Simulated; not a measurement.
Initial-state core-level shifts of the neptunium ion Np+ when its valence configuration changes from [Rn] 5f4 6d1 7s1. Calculated with a radial shooting solver on a logarithmic mesh with Libxc functionals: scalar-relativistic Kohn-Sham, PBEsol, spin-unpolarised, spherical densities, point nucleus. Shifts are changes of the shell-averaged eigenvalues in eV (positive: less bound).

valence              2s      5p      5d      6s
5f5 7s1          +4.248  +4.353  +4.149  +2.885
5f4 6d1 7p1      -1.391  -1.390  -1.392  -1.417
5f4.5 6d0.5 7s1  +2.207  +2.255  +2.144  +1.471
5f4.5 6d1 7s0.5  +2.795  +2.835  +2.735  +2.091
5f3 6d1 7s1 7p1  -7.759  -7.766  -7.505  -5.924
5f4 6d2          +1.245  +1.228  +1.248  +1.286
5f5.5 7s0.5      +6.547  +6.714  +6.447  +4.729
5f3 6d1 7p2      -9.105  -9.108  -8.844  -7.258
5f4 6d0.5 7p1.5  -2.747  -2.731  -2.742  -2.788

Cost: 10 timed runs behind this took 0.22 to 0.26 s of wall time each (median 0.24 s), on one thread (processor not recorded).
